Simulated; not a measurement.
Reactions of `CCCCCCCCCCS`.

Isolated molecules relaxed with PBE0-D4/def2-TZVP; ΔE leaves out vibrations. CCSD(T)/CBS adds triple-zeta CCSD(T) − MP2 to the extrapolated MP2 energy (def2 sets, frozen cores). This one scheme is used for every species. Functionals use def2-TZVPP. B3LYP here is the variant with VWN-RPA as its local correlation; programs differ in this. One conformer a species, not always the lowest.

```csv
reaction,B3LYP-D4 (kJ/mol),HF/CBS(def2) (kJ/mol),PBE-D4 (kJ/mol)
`CCCCCCCCCCS` + H₂ → `CCCCCCCCC` + CH₃SH,-53,-69,-48
`CCCCCCCCCCS` + CH₄ → `CCCCCCCS` + `CCCC`,5,0,5
`CCCCCCCCCCS` + silanol → `[SiH3]OCCS` + `CCCCCCCC`,30,23,34
`CCCCCCCCCCS` + ethanol → `CCCOCC` + `CCCCCCCS`,21,21,24
`CCCCCCCCCCS` + `CC=S` → `S=CCCS` + `CCCCCCCCC`,10,20,11
`CCCCCCCCCCS` + ethylene → `C=CCCCCCCCC` + `CCS`,-5,12,-7
```

Question: Give the CCSD(T)/CBS values in the same order. (Best estimate.)

Answer: Computed: -47, 7, 41, 31, 11, 1 kJ/mol.

Largest T1 diagnostic: 0.016, for `CC=S`.

Wall-clock times of runs on species here: PBE0-D4/def2-TZVP vibrational analysis (10 runs), 0.15 s to 4.7 min each. They ran on 2 to 4 threads of various AMD EPYC, Arm Neoverse and Intel Xeon processors (where recorded). Some shared hosts; development build.
